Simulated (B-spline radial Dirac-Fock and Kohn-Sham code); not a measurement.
**How the binding energies of Ho²⁺ add up**

System: holmium as Ho²⁺, [Xe] 4f11, inside a Watson sphere of charge -2 and radius 2.2 Å (a model of the Madelung potential; inside it an electron's potential energy is raised by 13.1 eV); nuclear rms radius 5.2022 fm (A = 165).

Model: multi-electron Dirac-Fock with separately optimised hole states, Breit and Lamb-shift corrections added in first order. Program: an atomic code on a B-spline grid. Correlation energy is missing from these numbers. Energies are counted from the vacuum level.

All terms are in eV, carry their sign (relaxation lowers the binding energy) and add up to the binding energy; ⟨r⟩ is the mean radius of the orbital in the initial state.

| subshell | −ε (Koopmans) | relaxation | Breit | QED | binding energy | ⟨r⟩ (bohr) |
| --- | --- | --- | --- | --- | --- | --- |
| K | 55952.0 | -82.13 | -165.11 | -85.78 | 55618.9 | 0.021 |
| L1 | 9482.5 | -48.57 | -17.64 | -11.94 | 9404.3 | 0.087 |
| L2 | 9003.4 | -52.67 | -29.28 | 0.32 | 8921.7 | 0.073 |
| L3 | 8144.2 | -50.32 | -18.38 | -0.96 | 8074.6 | 0.080 |
| M1 | 2171.7 | -27.34 | -3.06 | -2.69 | 2138.6 | 0.229 |
| M2 | 1962.3 | -28.14 | -5.28 | 0.01 | 1928.9 | 0.219 |
| M3 | 1779.5 | -26.98 | -3.04 | -0.24 | 1749.3 | 0.232 |
| M4 | 1425.5 | -29.22 | -2.17 | 0.21 | 1394.3 | 0.205 |
| M5 | 1386.0 | -28.78 | -1.32 | 0.10 | 1356.0 | 0.209 |
| N1 | 455.2 | -11.44 | -0.62 | -0.63 | 442.5 | 0.519 |
| N2 | 370.5 | -11.10 | -1.06 | 0.01 | 358.4 | 0.530 |
| N3 | 329.2 | -10.21 | -0.54 | -0.05 | 318.4 | 0.559 |
| N4 | 189.0 | -9.47 | -0.27 | 0.05 | 179.3 | 0.592 |
| N5 | 181.4 | -9.15 | -0.11 | 0.02 | 172.1 | 0.603 |
| N6,7 | 13.99 | -6.30 | 0.10 | 0.02 | 7.81 | 0.817 |
| O1 | 62.08 | -1.50 | -0.09 | -0.09 | 60.40 | 1.304 |
| O2 | 36.66 | -1.22 | -0.12 | 0.00 | 35.33 | 1.459 |
| O3 | 31.32 | -1.00 | -0.05 | 0.00 | 30.27 | 1.559 |

For the deepest level, K (1s), the Breit terms make up -0.297 % of the binding energy, QED -0.154 % and orbital relaxation -0.148 %.

Values without a named source are computed, but for edge energies of neutral atoms, which are taken from tables.
